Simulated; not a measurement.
All-electron atom: Ba in [Xe] 6s2. Calculated with a radial shooting solver on a logarithmic mesh with Libxc functionals: scalar-relativistic Kohn-Sham, PBEsol, spin-polarised, spherical densities, finite nucleus; Fermi nuclear charge, rms radius 4.8378 fm.

Normalised radial functions P(r) = r R(r), r in bohr:

| r | 6s |
|---|---|
| 0.001949 | 0.0165 |
| 0.002642 | 0.0209 |
| 0.003609 | 0.0261 |
| 0.004931 | 0.0319 |
| 0.006736 | 0.0376 |
| 0.00913 | 0.0419 |
| 0.01247 | 0.0431 |
| 0.01704 | 0.0383 |
| 0.02309 | 0.0248 |
| 0.03155 | 0.0001 |
| 0.0431 | -0.0327 |
| 0.05841 | -0.0617 |
| 0.0798 | -0.0678 |
| 0.109 | -0.0302 |
| 0.1489 | 0.0443 |
| 0.2019 | 0.1000 |
| 0.2758 | 0.0666 |
| 0.3767 | -0.0599 |
| 0.5106 | -0.1499 |
| 0.6975 | -0.0682 |
| 0.9529 | 0.1397 |
| 1.291 | 0.2446 |
| 1.764 | 0.1004 |
| 2.41 | -0.2117 |
| 3.293 | -0.4630 |
| 4.463 | -0.5161 |
| 6.097 | -0.3718 |
| 8.329 | -0.1664 |
| 11.29 | -0.0467 |
| 15.42 | -0.0067 |

6s: eigenvalue -3.247 eV, 5 radial nodes at r = 0.0316, 0.125, 0.330, 0.778, 1.97 bohr, <r> = 4.77 bohr, 90 % of the charge inside 6.96 bohr.

The calculation behind this took 0.24 s of wall time on one thread (processor not recorded).
